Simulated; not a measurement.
`C[SiH2][Al]([CH3])[OH]` + `C[Si]N` → `CC[Si]N` + `C[SiH2][AlH][OH]`  (formal exchange of groups at a C–Al bond)

Gas-phase electronic energies from the program, PBE0-D4/def2-TZVP geometries. CBS: MP2 limit from def2 TZ/QZ plus the TZ coupled-cluster correction, frozen cores. Functionals use def2-TZVPP. One conformer a species, not always the lowest.

`C[SiH2][Al]([CH3])[OH]`:

```xyz
14

C     0.665    0.952   -2.041
Si    0.601    1.396   -0.209
Al   -0.271   -0.409    1.224
C    -1.065   -2.060    0.565
O    -0.197   -0.229    2.916
H     1.318    0.092   -2.210
H    -0.329    0.695   -2.413
H     1.045    1.788   -2.633
H    -0.242    2.621   -0.042
H     1.970    1.797    0.241
H    -1.930   -1.855   -0.073
H    -1.391   -2.708    1.383
H    -0.353   -2.622   -0.049
H     0.179    0.541    3.341
```

`C[Si]N`:

```xyz
8

C    -0.939   -0.677    0.315
Si   -0.324    1.122    0.411
N     1.168    0.930   -0.401
H    -0.460   -1.289   -0.455
H    -2.022   -0.709    0.167
H    -0.752   -1.150    1.289
H     1.807    1.700   -0.524
H     1.522    0.073   -0.802
```

`CC[Si]N`:

Z-matrix (Å, degrees):
```
C
C 1 1.521
H 1 1.094 2 111.6
H 1 1.093 2 112.1 3 119.8
H 1 1.094 2 111.6 3 -120.3
Si 2 1.913 1 120.9 3 60.2
H 2 1.100 1 110.6 3 -62.8
H 2 1.100 1 110.6 3 -176.8
N 6 1.708 2 100.1 1 0.0
H 9 1.008 6 121.5 2 -180.0
H 9 1.010 6 126.4 2 -0.0
```

`C[SiH2][AlH][OH]`:

Z-matrix (Å, degrees):
```
C
Si 1 1.881
H 1 1.092 2 110.6
H 1 1.092 2 110.6 3 -119.2
H 1 1.092 2 111.0 3 120.4
Al 2 2.449 1 113.6 3 60.3
H 2 1.496 1 109.6 3 -177.5
H 2 1.495 1 109.6 3 -62.3
O 6 1.702 2 115.2 1 3.3
H 6 1.593 2 126.6 1 -176.8
H 9 0.956 6 123.1 2 179.7
```

(1) Is it downhill or uphill in electronic energy at CCSD(T)/CBS, and by how much? (Best estimate.)

(2) What do these levels give: PBE0-D4, B2PLYP, PBE0, r2SCANh, BHLYP, RPA@PBE/def2-TZVPP, HF/def2-SVP, CCSD(T)/def2-SVP, HF/def2-TZVPP, MP2/def2-TZVPP, SCS-MP2/def2-TZVPP, HF/def2-QZVPP? (Estimate.)

Largest T1 diagnostic among the species: 0.013.

Answers

(1) The calculation gave: Uphill: ΔE = +13.3 kcal/mol.

(2) The program gave: PBE0-D4 13.3, B2PLYP 13.8, PBE0 13.7, r2SCANh 14.4, BHLYP 13.3, RPA@PBE/def2-TZVPP 11.8, HF/def2-SVP 10.6, CCSD(T)/def2-SVP 9.8, HF/def2-TZVPP 12.1, MP2/def2-TZVPP 13.4, SCS-MP2/def2-TZVPP 12.7, HF/def2-QZVPP 12.2 kcal/mol.

From BLYP to BHLYP (50 % exact exchange), in def2-TZVPP and without D4, ΔE moves by −1.3 kcal/mol. At CCSD(T), def2-SVP lies −3.5 kcal/mol from the extrapolated value and def2-TZVPP −0.2 kcal/mol. The D4 term adds −0.9 kcal/mol with B3LYP and −0.4 kcal/mol with PBE0; it sums over pairs of atoms, weighted by their polarisabilities, and B3LYP, whose exchange is more repulsive, gets the larger term.

B3LYP here is the variant with VWN-RPA as its local correlation; programs differ in this.

Wall-clock times of runs on species here (8 to 14 atoms): PBE0-D4/def2-TZVPP single point (4 runs), 2.1 to 4.5 s each; CCSD(T)/def2-SVP single point (4 runs), 1.1 to 7.5 s each; MP2/def2-QZVPP single point (4 runs), 13 to 43 s each; PBE0-D4/def2-TZVP relaxation (4 runs), 29 to 90 s each; CCSD(T)/def2-TZVPP single point (4 runs), 23 s to 8.5 min each; PBE0-D4/def2-TZVP vibrational analysis (4 runs), 64 s to 4.7 min each. They ran on 2 to 4 threads of Intel Xeon Platinum 8259CL or Intel Xeon Platinum 8488C (where recorded). Some hosts were shared, and the program was a development build.
